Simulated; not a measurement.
`[SiH3]O[SiH2][GeH3]` → `O[SiH2][GeH3]` + `[SiH2]` at 600 K and 1 bar (silylene loss).

Gas-phase electronic energies from the program, PBE0-D4/def2-TZVP geometries. CCSD(T)/CBS adds triple-zeta CCSD(T) − MP2 to the extrapolated MP2 energy (def2 sets, frozen cores). This one scheme is used for every species. For Ge outer-core shells are correlated without core-valence functions, which leaves a few kJ/mol of doubt a bond. Scalar relativity is left out up to krypton. One conformer a species, not always the lowest.

| species | CCSD(T)/CBS energy (Eh) | H − E (kJ/mol) | S (J/(mol·K)) |
| --- | --- | --- | --- |
| `[SiH3]O[SiH2][GeH3]` | -2734.32644 | 259.5 | 526.2 |
| `O[SiH2][GeH3]` | -2444.00682 | 198.9 | 418.9 |
| `[SiH2]` | -290.19011 | 52.1 | 233.9 |

H − E and S are ideal-gas, rigid-rotor, harmonic terms from PBE0-D4/def2-TZVP, for one conformer and one mirror image of each species. 1 Eh = 2625.50 kJ/mol, R = 8.31446 J/(mol·K).

Q: By hand: ΔE, ΔH, ΔS and ΔG.

A: ΔE = (-2444.00682) + (-290.19011) − (-2734.32644) = 0.12951 Eh = 340.0 kJ/mol. Δ(H − E) = 198.9 + 52.1 − 259.5 = -8.5, so ΔH = 331.5 kJ/mol. ΔS = 418.9 + 233.9 − 526.2 = 126.6 J/(mol·K). ΔG = 331.5 − 600 × (126.6)/1000 = 255.5 kJ/mol.

Q: By hand: the equilibrium constant, and the temperature at which ΔG would vanish if ΔH and ΔS stayed fixed.

A: log₁₀ K = −ΔG/(RT ln 10) = -22.2. ΔG = 0 at ΔH/ΔS = 2618 K, far beyond where these terms or the molecules hold.

The number of gas molecules changes by +1, which sets the sign of ΔS. A doubt of 5 kJ/mol in ΔE shifts log₁₀ K by 0.4 here. Other conformers and mirror images would add mixing entropy, several J/(mol·K) or more a flexible species. Modes under 60 cm⁻¹, often nearly free rotors, make the harmonic entropy too high. These are equilibria of isolated gas molecules and say nothing of rates. Largest T1 diagnostic: 0.014 (customary marks: 0.02 for closed shells, 0.045 for open ones).

Wall-clock times of runs on species here (3 to 12 atoms): PBE0-D4/def2-TZVP relaxation (3 runs), 1.3 to 37 s each; PBE0-D4/def2-TZVP vibrational analysis (3 runs), 0.9 s to 3.6 min each. They ran on 2 to 4 threads of Intel Xeon Platinum 8259CL (where recorded). Some hosts were shared, and the program was a development build.
